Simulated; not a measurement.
`F[B]1O[SiH2][Zn]1`. The species carries charge 0 and has multiplicity 1.

```xyz
7

F     0.274   -1.245    2.426
B     0.480   -0.760    1.221
O    -0.477   -0.074    0.555
Si   -0.244    0.578   -1.029
Zn    1.824   -0.518   -0.411
H    -0.528    2.034   -0.901
H    -1.328   -0.015   -1.861
```

Question: What are the harmonic wavenumbers in cm⁻¹ at PBE0-D4/def2-TZVP (finite differences of forces, unscaled)? (Estimate.)

Answer: the program gave: 133, 227, 264, 346, 361, 432, 446, 699, 721, 771, 947, 1121, 1420, 2192, 2207.

Question: Is this a minimum?

Answer: Yes, all 15 modes are real.

Question: Give the ideal-gas thermochemistry at 298.15 K and 1 bar (rigid rotor, harmonic oscillator; point group Cs, symmetry number 1).

Answer: Zero-point energy 73.5 kJ/mol; H(298) − E = 92.1 kJ/mol; entropy 334.6 J/(mol·K), of which translation 170.6, rotation 116.3, vibration 47.8; G(298) − E = -7.7 kJ/mol.

Question: Rotational constants (cm⁻¹)?

Answer: 0.1092, 0.07879, 0.04651.

Wall-clock times of runs on this molecule (7 atoms): PBE0-D4/def2-TZVP relaxation, 42 s; PBE0-D4/def2-TZVP vibrational analysis, 1.9 min. They ran on 4 threads of Arm Neoverse V2. The hosts were shared, and the program was a development build.
